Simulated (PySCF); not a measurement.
**Correlation energy of Np (neptunium, neutral)**

[Rn] 5f5 6d1 7s1, one real determinant (an excited configuration). Computed with PySCF 2.14 in cc-pVDZ-X2C, with the spin-free X2C one-electron Hamiltonian (Gaussian nucleus). Frozen: [Xe] 4f14 5d10; 15 electrons correlated.

| level | correlation energy (mhartree) |
| --- | --- |
| CCSD | -380.54 |
| (T) | -15.68 |
| CCSD(T) | -396.22 |

Diagnostics: T1 = 0.037, D1 = 0.1723, largest double amplitude 0.029.

The real determinant used has ⟨L²⟩ near 30 against 56 for a pure K term, so it mixes terms. Spin-orbit coupling, absent here, splits the open shell strongly. T1 exceeds 0.03, a sign that the reference determinant is poor.

Cost of the coupled-cluster step: of the order of 17 core-seconds, for 15 correlated electrons.

The reference is one real determinant that mixes LS terms of this configuration.
